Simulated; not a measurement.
```xyz
10

C     1.1280   -1.5800   -1.4926
C     0.8781   -0.5369   -0.9498
C     0.5385    0.6707   -0.2590
Cl   -0.0267    1.9555   -1.3841
Sn   -1.0443    0.2915    1.1967
H     1.3589   -2.4970   -1.9807
H     1.4042    1.0825    0.2595
H    -2.3923   -0.2621    0.3229
H    -1.3668    1.7622    1.9944
H    -0.4776   -0.8865    2.2926
```

Total charge 0; spin multiplicity 1. Sn takes the def2 core potential.

List the ωB97M-V/def2-TZVPP orbital energies in eV (the Gaussian-basis code of the program). (Estimate.)

The calculation gave: Occupied: -2772.05, -283.73, -281.93, -281.60, -262.40, -199.94, -199.72, -199.71, -143.18, -97.76, -97.73, -97.72, -31.40, -31.36, -31.35, -31.23, -31.23, -26.95, -24.33, -21.90, -17.83, -17.31, -16.19, -14.83, -13.36, -11.80, -11.64, -11.25, -10.97, -10.44, -9.44. Lowest empty: 1.08, 1.68, 1.98, 2.29, 2.46, 2.95, 3.44, 3.59.

Wall time of a run on this molecule (10 atoms): wB97M-V/def2-TZVPP single point, 11 s. It ran on 4 threads of Arm Neoverse V2. The host was shared with other jobs. The program was a development build.
